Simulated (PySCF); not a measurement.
## Vertical excitation energies

Species: C5H4NO3S (charge -1).
SMILES: `O=S(=O)([O-])c1ccccn1`

The calculation used PySCF 2.14.0, density-fitted response routines, TDDFT PBE0/def2-SVPD, vertical, gas phase, core orbitals frozen in the response. Isolated species at its PBE0-D3(BJ)/def2-SVP geometry, gas phase. The geometry's basis has no diffuse functions, a weakness for an anion. Torsions of this conformer, `[O:1]=[S:2](=[O:3])([O-:4])[c:5]1[cH:6][cH:7][cH:8][cH:9][n:10]1`: O1–S2–C5–C6 -119°.

```json
{"state": "S1", "E (eV)": "3.94", "E (hartree)": "0.1447", "f": "0.0009", "symmetry": "–", "main configurations (H = HOMO, L = LUMO)": "H→L (97%)"}
{"state": "S2", "E (eV)": "4.28", "E (hartree)": "0.1572", "f": "0.0037", "symmetry": "A″", "main configurations (H = HOMO, L = LUMO)": "H-1→L (95%)"}
{"state": "S3", "E (eV)": "4.30", "E (hartree)": "0.1579", "f": "0.0003", "symmetry": "–", "main configurations (H = HOMO, L = LUMO)": "H→L+1 (97%)"}
{"state": "S4", "E (eV)": "4.63", "E (hartree)": "0.1701", "f": "0.0008", "symmetry": "–", "main configurations (H = HOMO, L = LUMO)": "H-1→L+1 (93%)"}
{"state": "S5", "E (eV)": "4.90", "E (hartree)": "0.1800", "f": "0.066", "symmetry": "A′", "main configurations (H = HOMO, L = LUMO)": "H-2→L (94%)"}
{"state": "S6", "E (eV)": "5.04", "E (hartree)": "0.1853", "f": "0.0004", "symmetry": "–", "main configurations (H = HOMO, L = LUMO)": "H-3→L (94%)"}
{"state": "S7", "E (eV)": "5.35", "E (hartree)": "0.1965", "f": "0.089", "symmetry": "A′", "main configurations (H = HOMO, L = LUMO)": "H-2→L+1 (89%)"}
{"state": "S8", "E (eV)": "5.39", "E (hartree)": "0.1979", "f": "0.0000", "symmetry": "–", "main configurations (H = HOMO, L = LUMO)": "H→L+2 (96%)"}
{"state": "S9", "E (eV)": "5.42", "E (hartree)": "0.1990", "f": "0.0015", "symmetry": "–", "main configurations (H = HOMO, L = LUMO)": "H-3→L+1 (58%), H-4→L (33%)"}
{"state": "S10", "E (eV)": "5.45", "E (hartree)": "0.2004", "f": "0.0000", "symmetry": "–", "main configurations (H = HOMO, L = LUMO)": "H-4→L (52%), H-3→L+1 (35%)"}
```

Triplets (Tamm–Dancoff): T1 3.74 eV, H-1→L (81%), H-4→L (12%); T2 3.86 eV, H→L (93%); T3 4.04 eV, H-2→L+1 (35%), H-2→L (26%), H-5→L+1 (19%); T4 4.25 eV, H→L+1 (40%), H-2→L (34%), H-5→L (11%).

The lowest singlet comes at 315 nm (380 kJ/mol) in the ultraviolet; it is very weak; its leading configuration is HOMO→LUMO (97%). The most intense listed level is S7 at 5.35 eV (232 nm, f = 0.089), 1.41 eV above S1. Löwdin shares by element: HOMO oxygen 100%; LUMO carbon 50% or more, nitrogen 22% (atoms not listed hold the other 28%). Orbital energies (eV): HOMO-3 -3.85, HOMO-2 -3.58, HOMO-1 -3.41, HOMO -2.65, LUMO 2.25, LUMO+1 2.61, LUMO+2 3.37. The listed states span 1.51 eV. The oscillator strengths of these states sum to 0.162; summed over the whole spectrum of an exact calculation they would give the number of electrons, 82 (Thomas–Reiche–Kuhn). No computed singlet lies in the visible range (380 to 750 nm); the lowest, at 315 nm, stands 0.68 eV above its violet end (3.26 eV). From S5 up the states lie above the vertical detachment energy of 4.65 eV (ΔSCF), that is within the continuum, which a finite basis only mimics. Symmetry labels in Cs follow from the direction of the transition dipole and are given only for states with f of 0.002 or more. The window holds the lowest 10 singlets.

Time: 3.6 min wall. Hardware: an Arm Neoverse V2 with one thread, on a shared host.
